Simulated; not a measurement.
Am IV, 92 electrons, occupied as [Hg] 5f6 6p4 6f2 (not the ground configuration). Method: Dirac Kohn-Sham, exchange-only PBE, spin-unpolarised, spherical densities, finite nucleus; open shells fill j = l - 1/2 first; Fermi nuclear charge, rms radius 5.9048 fm; computed with a radial shooting solver on a logarithmic mesh with Libxc functionals.

Normalised radial functions P(r) = r R(r) (large component), r in bohr:

| r | 5f7/2 | 6f5/2 |
|---|---|---|
| 0.0007292 | 0.0000 | 0.0000 |
| 0.001012 | 0.0000 | 0.0000 |
| 0.001394 | 0.0000 | 0.0000 |
| 0.00192 | 0.0000 | 0.0000 |
| 0.002644 | 0.0000 | 0.0000 |
| 0.00367 | 0.0000 | 0.0000 |
| 0.005054 | 0.0000 | 0.0000 |
| 0.00696 | 0.0000 | 0.0000 |
| 0.009662 | 0.0001 | 0.0000 |
| 0.01331 | 0.0004 | 0.0001 |
| 0.01832 | 0.0012 | 0.0004 |
| 0.02524 | 0.0038 | 0.0012 |
| 0.03503 | 0.0111 | 0.0035 |
| 0.04824 | 0.0298 | 0.0091 |
| 0.06644 | 0.0729 | 0.0218 |
| 0.09223 | 0.1610 | 0.0473 |
| 0.127 | 0.2973 | 0.0857 |
| 0.1749 | 0.4437 | 0.1254 |
| 0.2409 | 0.4869 | 0.1334 |
| 0.3344 | 0.2809 | 0.0692 |
| 0.4605 | -0.1776 | -0.0634 |
| 0.6341 | -0.6875 | -0.1988 |
| 0.8803 | -0.9636 | -0.2416 |
| 1.212 | -0.8913 | -0.1437 |
| 1.669 | -0.6115 | 0.0693 |
| 2.299 | -0.3086 | 0.3293 |
| 3.192 | -0.1032 | 0.5245 |
| 4.395 | -0.0210 | 0.5183 |
| 6.053 | -0.0020 | 0.3122 |
| 8.402 | -0.0001 | 0.0992 |
| 11.57 | 0.0000 | 0.0133 |

5f7/2 (empty): eigenvalue -39.110 eV, 1 radial node at r = 0.413 bohr, <r> = 1.21 bohr, 90 % of the charge inside 1.90 bohr. 6f5/2: eigenvalue -12.198 eV, 2 radial nodes at r = 0.401, 1.52 bohr, <r> = 4.17 bohr, 90 % of the charge inside 6.09 bohr.

Cost: the calculation behind this needed 0.22 s of wall time on one thread of Intel Xeon Platinum 8375C. The host was shared with other jobs.
